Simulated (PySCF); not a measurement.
C$_{4}$H$_{6}$, singlet, at a GFN2-xTB geometry. Base run: PBE0/def2-SV(P) in PySCF.

The PySCF input:
```python
from pyscf import gto, scf, dft

mol = gto.Mole()
mol.atom = '''
    C    -0.00784167    1.11611200    0.31081817
    C     0.00437126   -1.10877415    0.33611934
    C     0.74234133    0.00016550   -0.34377631
    C    -0.73861092   -0.00805308   -0.35162749
    H    -0.01393707    1.17992953    1.39377732
    H    -0.01059335    2.08133280   -0.18052822
    H    -0.00115845   -1.14801157    1.42025042
    H     0.01227604   -2.08489068   -0.13315037
    H     1.50009494   -0.00423893   -1.09685445
    H    -1.48824206   -0.02082279   -1.11269693
'''
mol.basis = 'def2-sv(p)'
mol.verbose = 4
mol.build()

mf = dft.RKS(mol)
mf.xc = 'pbe0'
mf.kernel()
```

The base run was repeated with changes; each row names its change, and settings that it needs were set with it.

```csv
change,ΔE vs base (µEh),fitting functions,dipole (D)
base,0.0,-,0.69
auxbasis = even-tempered beta=2.0,-126,526,0.69
auxbasis = cc-pvqz-jkfit,-32.6,730,0.69
auxbasis = def2-universal-jfit,?,262,0.69
auxbasis = autoaux,-271,498,0.69
auxbasis = cc-pvtz-ri,-295,504,0.69
auxbasis = def2-svp-ri,?,?,0.69
auxbasis = default (with mf = mf.density_fit()),-39.5,408,0.69
auxbasis = even-tempered beta=3.0,?,?,0.69
"exchange = seminumerical (SGX) (with mf = sgx.sgx_fit(mf, auxbasis='def2-universal-jfit'); with mf.with_df.dfj = True)",-141,262,0.69
```

Q: Complete the blanks.

A: 
- auxbasis = def2-universal-jfit, ΔE vs base (µEh): 268
- auxbasis = def2-svp-ri, ΔE vs base (µEh): -4987
- auxbasis = def2-svp-ri, fitting functions: 276
- auxbasis = even-tempered beta=3.0, ΔE vs base (µEh): -800
- auxbasis = even-tempered beta=3.0, fitting functions: 342

A fitting set is made for a task (jfit for Coulomb, jkfit for Coulomb and exchange, ri for correlation) and for a family of orbital bases.
